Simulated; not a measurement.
Results of a calculation; reference values are marked as such.
All-electron atom: Th+ in [Rn] 6d1 7s1 7d1 (not the ground configuration).

Level of theory: non-relativistic Kohn-Sham, TASK exchange with Perdew-Wang LDA correlation, spin-unpolarised, spherical densities, point nucleus; meta-GGA in the generalised Kohn-Sham scheme; relativity is left out, which matters for an element this heavy (a radial shooting solver on a logarithmic mesh with Libxc functionals).

Energy parts (hartree):
| part | energy |
|---|---|
| total | -24360.9191 |
| kinetic | 24354.0016 |
| electron-nucleus | -57745.1775 |
| Hartree | 9447.3427 |
| exchange-correlation | -417.0859 |

Orbitals (lengths in bohr, moments of r in powers of bohr; r(max) is where P^2 peaks):
1s: occ. 2; eigenvalue (hartree) -3530.573; r(max) 0.01116; <r> 0.01681
2s: occ. 2; eigenvalue (hartree) -611.2234; r(max) 0.06043; <r> 0.07044
2p: occ. 6; eigenvalue (hartree) -590.7219; r(max) 0.04678; <r> 0.05942
3s: occ. 2; eigenvalue (hartree) -153.6487; r(max) 0.1636; <r> 0.1757
3p: occ. 6; eigenvalue (hartree) -143.6928; r(max) 0.1533; <r> 0.1668
3d: occ. 10; eigenvalue (hartree) -125.0500; r(max) 0.1197; <r> 0.1447
4s: occ. 2; eigenvalue (hartree) -38.85150; r(max) 0.3581; <r> 0.3768
4p: occ. 6; eigenvalue (hartree) -34.28019; r(max) 0.3550; <r> 0.3767
4d: occ. 10; eigenvalue (hartree) -25.75862; r(max) 0.3429; <r> 0.3741
4f: occ. 14; eigenvalue (hartree) -13.99833; r(max) 0.2932; <r> 0.3638
5s: occ. 2; eigenvalue (hartree) -8.94319; r(max) 0.7443; <r> 0.7869
5p: occ. 6; eigenvalue (hartree) -7.18828; r(max) 0.7689; <r> 0.8224
5d: occ. 10; eigenvalue (hartree) -4.13118; r(max) 0.8317; <r> 0.9211
6s: occ. 2; eigenvalue (hartree) -1.78959; r(max) 1.598; <r> 1.732
6p: occ. 6; eigenvalue (hartree) -1.26764; r(max) 1.738; <r> 1.909
6d: occ. 1; eigenvalue (hartree) -0.47775; r(max) 2.160; <r> 2.527
7s: occ. 1; eigenvalue (hartree) -0.33383; r(max) 4.035; <r> 4.452
7d: occ. 1; eigenvalue (hartree) -0.11746; r(max) 6.495; <r> 7.132

The highest occupied level is 7d at -3.196 eV. The density falls to 0.001 e/bohr^3 at r = 5.42 bohr. The electron density at the nucleus is 5.254e+05 e/bohr^3. Virial ratio -V/T = 2.00028. Summed over all electrons, <r^2> = 138.5 bohr^2, which gives a Langevin (diamagnetic) susceptibility term of -110 x 10^-6 cm^3/mol.

The calculation behind this took 0.2 s on one thread (processor not recorded).
